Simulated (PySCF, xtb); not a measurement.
In(H)(F)2(NH3) (F2H4InN), SMILES N.[F][InH][F] (of its parts, which are bonded in the computed structure), neutral, multiplicity 1.

xtb 6.7.1 with GFN2-xTB at its own geometry gives an orbital gap of 4.77 eV and a dipole moment of 5.78 D.

Geometry: B3LYP-D3(BJ)/def2-SVP. The def2 effective core potentials stand for the cores of In; spin–orbit coupling is left out.

### Question
What does PBE/def2-TZVP (PySCF) give? (The exact figures need the calculation; the answer reports its results.)

### Answer
gap 5.69 eV (levels -7.30 and -1.61 eV), dipole 5.21 D.
